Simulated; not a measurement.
The numbers below are computed, except where a source is named.
Species: Fr LI. Configuration: [Kr] 4d1 (the NIST ground configuration).

Level of theory: scalar-relativistic Kohn-Sham, BLYP, spin-polarised, spherical densities, finite nucleus; open shells are filled with parallel spins first (spin-orbit coupling, left out, can overturn this in heavy ions); Fermi nuclear charge, rms radius 5.6951 fm (a radial shooting solver on a logarithmic mesh with Libxc functionals).

Energy parts (eV):
part                       energy
total                  -610541.68
kinetic                 709534.09
electron-nucleus      -1430084.19
Hartree                 118822.29
exchange-correlation     -8813.87

Orbitals (lengths in bohr, moments of r in powers of bohr):
| orbital | occ. | eigenvalue (eV) | <r> |
|---|---|---|---|
| 1s up | 1 | -103929.0 | 0.01480 |
| 1s down | 1 | -103929.0 | 0.01480 |
| 2s up | 1 | -21144.54 | 0.06217 |
| 2s down | 1 | -21143.04 | 0.06217 |
| 2p up | 3 | -18287.27 | 0.05713 |
| 2p down | 3 | -18286.01 | 0.05712 |
| 3s up | 1 | -7083.481 | 0.1585 |
| 3s down | 1 | -7082.681 | 0.1585 |
| 3p up | 3 | -6272.308 | 0.1608 |
| 3p down | 3 | -6271.413 | 0.1608 |
| 3d up | 5 | -5530.670 | 0.1453 |
| 3d down | 5 | -5529.375 | 0.1453 |
| 4s up | 1 | -3314.381 | 0.3183 |
| 4s down | 1 | -3310.167 | 0.3183 |
| 4p up | 3 | -3014.248 | 0.3309 |
| 4p down | 3 | -3010.071 | 0.3309 |
| 4d up | 1 | -2720.179 | 0.3277 |
| 4d down | 0 | -2716.009 | 0.3277 |

The highest occupied level is 4d up at -2720.2 eV. Spin moment in Bohr magnetons: 1. Summed over all electrons, <r^2> = 1.611 bohr^2, which gives a Langevin (diamagnetic) susceptibility term of -1.28 x 10^-6 cm^3/mol.

Cost: the calculation behind this took 0.2 s of wall time on one thread (processor not recorded).
